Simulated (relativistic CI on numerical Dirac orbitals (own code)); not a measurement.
Sg IX: computed level list

Calculated at this level of theory: Dirac-Coulomb-Breit CI, separate exchange-only KLI orbitals for each configuration, QED by a radiative potential, unscaled Slater integrals (own radial code, finite nucleus).

Configuration list (outside the closed core [Xe] 4f14): 5d¹⁰5f¹²6s²6p⁶, 5d¹⁰5f¹⁴6s²6p⁴, 5d¹⁰5f¹³6s²6p⁵, 5d¹⁰5f¹²6s²6p⁵6d, 5d¹⁰5f¹³6s²6p⁴6d, 5d¹⁰5f¹⁴6s6p⁵, 5d¹⁰5f¹¹6s²6p⁶6d, 5d¹⁰5f¹³6s²6p⁴7s, 5d¹⁰5f¹⁴6p⁶, 5d¹⁰5f¹²6s²6p⁵6f, 5d¹⁰5f¹³6s6p⁶, 5d¹⁰5f¹¹6s²6p⁶7s, 5d¹⁰5f¹²6s6p⁶6d, 5d¹⁰5f¹³6s²6p⁴7p, 5d¹⁰5f¹¹6s²6p⁶7p, 5d⁹5f¹³6s²6p⁶. Levels of other configurations are missing.

```csv
No.,Configuration,Term,J,E (cm⁻¹),%,Next component (%),Landé g,jj configuration (%)
1,5d¹⁰5f¹³6s²6p⁵,³F,4,0,65,13 ¹G,1.188,5f7/2^7 6p3/2^3 (83)
2,5d¹⁰5f¹³6s²6p⁵,¹F,3,2732,51,34 ³D,1.115,5f7/2^7 6p3/2^3 (99)
3,5d¹⁰5f¹³6s²6p⁵,³G,5,5700,100,,1.199,5f7/2^7 6p3/2^3 (100)
4,5d¹⁰5f¹⁴6s²6p⁴,³P,2,6176,51,25 ¹D,1.259,6p3/2^2 (76)
5,5d¹⁰5f¹²6s²6p⁶,³H,6,9905,96,4 ¹I,1.159,5f7/2^6 (96)
6,5d¹⁰5f¹²6s²6p⁶,³F,4,17101,46,32 ¹G,1.139,5f7/2^6 (82)
7,5d¹⁰5f¹³6s²6p⁵,¹D,2,19830,33,19 5d¹⁰5f¹²6s²6p⁶ ¹D,1.054,5f7/2^7 6p3/2^3 (54)
8,5d¹⁰5f¹³6s²6p⁵,³F,3,27812,53,19 ³G,1.016,5f5/2^5 5f7/2^8 6p3/2^3 (93)
9,5d¹⁰5f¹⁴6s²6p⁴,¹S,0,29013,53,31 ³P,,6p3/2^2 (84)
10,5d¹⁰5f¹³6s²6p⁵,³D,2,32454,49,18 ³F,1.002,5f5/2^5 5f7/2^8 6p3/2^3 (51)
11,5d¹⁰5f¹²6s²6p⁶,³H,5,37888,100,,1.032,5f5/2^5 5f7/2^7 (100)
12,5d¹⁰5f¹²6s²6p⁶,³F,4,39435,30,26 5d¹⁰5f¹³6s²6p⁵ ¹G,1.064,5f5/2^5 5f7/2^7 (51)
13,5d¹⁰5f¹³6s²6p⁵,³F,2,40584,33,20 5d¹⁰5f¹²6s²6p⁶ ¹D,0.934,5f5/2^5 5f7/2^8 6p3/2^3 (46)
14,5d¹⁰5f¹³6s²6p⁵,³D,1,44889,100,,0.496,5f5/2^5 5f7/2^8 6p3/2^3 (100)
15,5d¹⁰5f¹²6s²6p⁶,³F,3,46072,94,3 5d¹⁰5f¹³6s²6p⁵ ³F,1.080,5f5/2^5 5f7/2^7 (94)
16,5d¹⁰5f¹³6s²6p⁵,³G,4,47618,27,26 5d¹⁰5f¹²6s²6p⁶ ³H,0.985,5f5/2^5 5f7/2^8 6p3/2^3 (47)
17,5d¹⁰5f¹²6s²6p⁶,³P,2,61079,56,42 ³F,1.141,5f5/2^5 5f7/2^7 (80)
18,5d¹⁰5f¹²6s²6p⁶,³P,0,63534,70,16 ¹S,,5f7/2^6 (72)
19,5d¹⁰5f¹²6s²6p⁶,¹I,6,66968,96,4 ³H,1.004,5f5/2^5 5f7/2^7 (96)
20,5d¹⁰5f¹²6s²6p⁶,³P,1,71047,100,,1.500,5f5/2^5 5f7/2^7 (100)
21,5d¹⁰5f¹²6s²6p⁶,³H,4,71235,60,33 ¹G,0.890,5f5/2^4 5f7/2^8 (96)
22,5d¹⁰5f¹²6s²6p⁶,¹D,2,87432,49,26 ³P,1.046,5f5/2^4 5f7/2^8 (88)
23,5d¹⁰5f¹²6s²6p⁶,¹S,0,129774,75,22 ³P,,5f5/2^4 5f7/2^8 (86)
24,5d¹⁰5f¹⁴6s²6p⁴,³P,1,244812,100,,1.500,6p1/2 6p3/2^3 (100)
25,5d¹⁰5f¹³6s²6p⁵,³D,3,249652,58,27 ³F,1.211,5f7/2^7 6p1/2 6p3/2^4 (99)
26,5d¹⁰5f¹⁴6s²6p⁴,¹D,2,253407,60,26 ³P,1.116,6p1/2 6p3/2^3 (86)
27,5d¹⁰5f¹³6s²6p⁵,³G,4,255078,39,38 ¹G,1.074,5f7/2^7 6p1/2 6p3/2^4 (99)
28,5d¹⁰5f¹³6s²6p⁵,³G,3,272759,75,18 ¹F,0.820,5f5/2^5 5f7/2^8 6p1/2 6p3/2^4 (100)
29,5d¹⁰5f¹³6s²6p⁵,¹D,2,292609,34,33 ³F,0.936,5f5/2^5 5f7/2^8 6p1/2 6p3/2^4 (86)
30,5d¹⁰5f¹³6s²6p⁴6d,⁵D°,4,294563,47,26 ³F°,1.357,5f7/2^7 6p3/2^2 6d3/2 (82)
31,5d¹⁰5f¹³6s²6p⁴6d,³D°,3,296155,41,26 ⁵P°,1.393,5f7/2^7 6p3/2^2 6d3/2 (84)
32,5d¹⁰5f¹³6s²6p⁴6d,⁵F°,5,302428,25,18 ³G°,1.242,5f7/2^7 6p3/2^2 6d3/2 (75)
33,5d¹⁰5f¹²6s²6p⁵6d,⁵G°,6,304241,60,15 ⁵H°,1.260,5f7/2^6 6p3/2^3 6d3/2 (80)
34,5d¹⁰5f¹³6s²6p⁴6d,⁵H°,6,304894,24,20 ³H°,1.167,5f7/2^7 6p3/2^2 6d3/2 (74)
35,5d¹⁰5f¹³6s²6p⁴6d,³H°,5,305670,23,16 ³G°,1.141,5f7/2^7 6p3/2^2 6d3/2 (78)
36,5d¹⁰5f¹³6s²6p⁴6d,³G°,4,306501,23,14 ¹G°,1.085,5f7/2^7 6p3/2^2 6d3/2 (71)
37,5d¹⁰5f¹³6s²6p⁴6d,³G°,3,307100,49,15 ³F°,0.900,5f7/2^7 6p3/2^2 6d3/2 (84)
38,5d¹⁰5f¹³6s²6p⁴6d,³G°,4,307921,18,17 ³F°,1.185,5f7/2^7 6p3/2^2 6d3/2 (74)
39,5d¹⁰5f¹³6s²6p⁴6d,³P°,0,309338,61,22 ¹S°,,5f7/2^7 6p3/2^2 6d3/2 (89)
40,5d¹⁰5f¹³6s²6p⁴6d,³I°,7,309542,27,24 ⁵I°,1.152,5f7/2^7 6p3/2^2 6d3/2 (72)
41,5d¹⁰5f¹³6s²6p⁴6d,³F°,2,310162,23,15 ³D°,0.986,5f7/2^7 6p3/2^2 6d3/2 (65)
42,5d¹⁰5f¹³6s²6p⁴6d,³P°,2,310251,29,15 ³D°,1.476,5f7/2^7 6p3/2^2 6d3/2 (80)
43,5d¹⁰5f¹²6s²6p⁵6d,⁵F°,5,310671,28,15 ⁵G°,1.241,5f7/2^6 6p3/2^3 6d3/2 (56)
44,5d¹⁰5f¹³6s²6p⁴6d,⁵G°,6,310935,26,18 ³H°,1.196,5f7/2^7 6p3/2^2 6d3/2 (59)
45,5d¹⁰5f¹²6s²6p⁵6d,³F°,4,312092,20,17 ³G°,1.214,5f7/2^6 6p3/2^3 6d3/2 (72)
```

Energies count from the lowest computed level; ° marks odd parity. Filled j subshells are mostly left out of the jj labels.

The mean weight of the leading LS term, summed over parents, in these 45 levels is 53 %, and that of the leading jj configuration (from the same eigenvectors) 81 %, so jj coupling describes them better and the LS labels are nominal.

At this charge configurations can still be misplaced by up to about 7 % of their energy. Levels and lines within the n = 5 or 6 shells can be off by up to 10 % or somewhat more, and those that change n by about 2 %, since core polarisation is missing. Levels that differ in their count of f electrons can be misplaced by several ten thousand cm⁻¹, since the correlation energy of f electrons is missing or only estimated; rates across such gaps can be off by orders of magnitude. The computed lowest level isn't the tabulated ground level, which NIST ASD gives as 5f12 3H6.

LS names give the leading component of a level, which can be under half, so a name can repeat, a term be missing and a line seem to break the LS rules.

Timing: the run behind this took 4.8 s (wall time) on one thread (processor not recorded).
